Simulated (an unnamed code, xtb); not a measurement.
## Redistribution: C2H3BrF2 + CH2F2 → C2H3F3 + CH2BrF

Species: C2H3BrF2 `FCC(F)Br`, singlet; CH2F2 (difluoromethane) `FCF`, singlet; C2H3F3 `FCC(F)F`, singlet; CH2BrF (bromofluoromethane) `FCBr`, singlet. The partners trade Br for F; both sit on C, so the bond types are kept.

Shapes, held fixed at every level: PBE0-D4/def2-TZVP. Flexible molecules stand in one conformer, not always the lowest. Programs: unnamed code, xtb 6.7.1. Electronic energies: no zero-point or thermal term.

```tsv
level	kind	ΔE (kJ/mol)	less CCSD(T)/def2-TZVPP	core time (sum over the molecules)
GFN2-xTB	semi-empirical	-1.3	+2.5	–
HF/def2-TZVPP	Hartree–Fock	-10.0	-6.2	–
r2SCAN-D4/def2-TZVPP	meta-GGA	-6.3	-2.5	21 s
B3LYP-D4/def2-TZVPP	global hybrid	-5.3	-1.5	21 s
PBE0-D4/def2-TZVPP	global hybrid	-5.7	-1.9	14 s
wB97M-V/def2-TZVPP	range-separated hybrid	-6.2	-2.4	47 s
B2PLYP/def2-TZVPP	double hybrid	-6.0	-2.2	25 s
CCSD(T)/def2-TZVPP	coupled cluster or CI	-3.8	0.0	6.6 min
```

The highest level, CCSD(T)/def2-TZVPP, gives ΔE = -3.8 kJ/mol; the levels span -10.0 to -1.3. That is about zero within the method's error. The column of differences is taken from that level and isn't an error. No measured value is set beside it here. Relativity is left out for Br. Outer-core shells of Br are correlated, in sets that cover them unevenly. Core time is wall time times threads, on shared x86 and Arm servers, and rough.

Time and hardware: 41 timed runs behind this, on 1 to 4 threads of various AMD EPYC, Arm Neoverse and Intel Xeon processors (where recorded). For example: CCSD(T)/def2-TZVPP single point in the unnamed code (4 runs, 5 to 8 atoms), 2.5 s to 1.8 min each on 2 to 4 threads. Some hosts were shared, and the unnamed code was a development build.
